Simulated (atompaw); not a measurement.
# carbon PAW (atompaw): all-electron and pseudo phase curves

```json
{"Element": "carbon", "Generator": "atompaw 4.2.0.5", "Type": "PAW", "Functional": "LDA (PW92)", "Relativity": "scalar-relativistic", "Frozen core": "[He]", "Valence charge": "4", "Reference configuration": "2s1 2p0 (charge +3)", "Partial waves": "2s (bound): rc 0.85 bohr; 2s channel at -1.25 Ry: rc 0.85 bohr; 2p (bound, empty): rc 1.90 bohr; 2p channel at -1.5 Ry: rc 1.90 bohr; 3d channel at 0.45 Ry: rc 1.90 bohr; 3d channel at 1.65 Ry: rc 1.90 bohr", "Local potential": "troulliermartins scheme with l = 3 at 0.5 Ry, radius 1.85 bohr", "Core correction": "smooth core density matched at 1.50 bohr", "Augmentation charge": "sinc compensation charge, radius 1.65 bohr; PAW radius 1.90 bohr; waves and projectors: custom polynom gramschmidtortho"}
```

The phase is arctan(r·u′/u) with u = r·R(r), unwrapped; energies in Ry, scanned from -6 to 5 Ry. A pole is an energy at which the radial function vanishes at the test radius. The pseudo phase is shifted by a multiple of π to meet the all-electron one at the reference energy, and phase errors are pseudo minus all-electron; the curves can meet again beyond the range given. Levels narrower than the energy grid can be missing from the lists of poles.

| channel | radius (bohr) | reference energy (Ry) | poles, all-electron | poles, pseudo | unbroken range about the reference energy with phases within 0.05 rad | phase error 1 Ry above the reference energy (rad) |
| --- | --- | --- | --- | --- | --- | --- |
| s | 1.91 | -4.11 | -3.15 | -3.15, 1.45 | below 1.2 | -0.000 |
| p | 1.91 | -3.53 | -2.82 | -2.82 | below 0.8 | +0.000 |
| d | 1.91 | 0.45 | 2.56 | 2.56 | the whole range | +0.000 |

Phases in the s channel:

| E (Ry) | all-electron | pseudo |
| --- | --- | --- |
| -6.00 | 1.140 | 1.140 |
| -5.52 | 1.020 | 1.020 |
| -5.04 | 0.734 | 0.733 |
| -4.56 | -0.188 | -0.188 |
| -4.08 | -1.143 | -1.143 |
| -3.60 | -1.446 | -1.446 |
| -3.12 | -1.577 | -1.577 |
| -2.64 | -1.655 | -1.655 |
| -2.16 | -1.713 | -1.713 |
| -1.68 | -1.765 | -1.765 |
| -1.20 | -1.818 | -1.818 |
| -0.72 | -1.879 | -1.879 |
| -0.24 | -1.957 | -1.957 |
| 0.24 | -2.067 | -2.068 |
| 0.72 | -2.244 | -2.248 |
| 1.20 | -2.555 | -2.598 |
| 1.68 | -3.091 | -6.130 |
| 2.16 | -3.685 | -6.787 |
| 2.64 | -4.065 | -7.188 |
| 3.12 | -4.274 | -7.405 |
| 3.60 | -4.397 | -7.532 |
| 4.08 | -4.478 | -7.615 |
| 4.56 | -4.535 | -7.672 |

Time and hardware: the atompaw run behind this needed 0.54 s of wall time on one thread (processor not recorded).
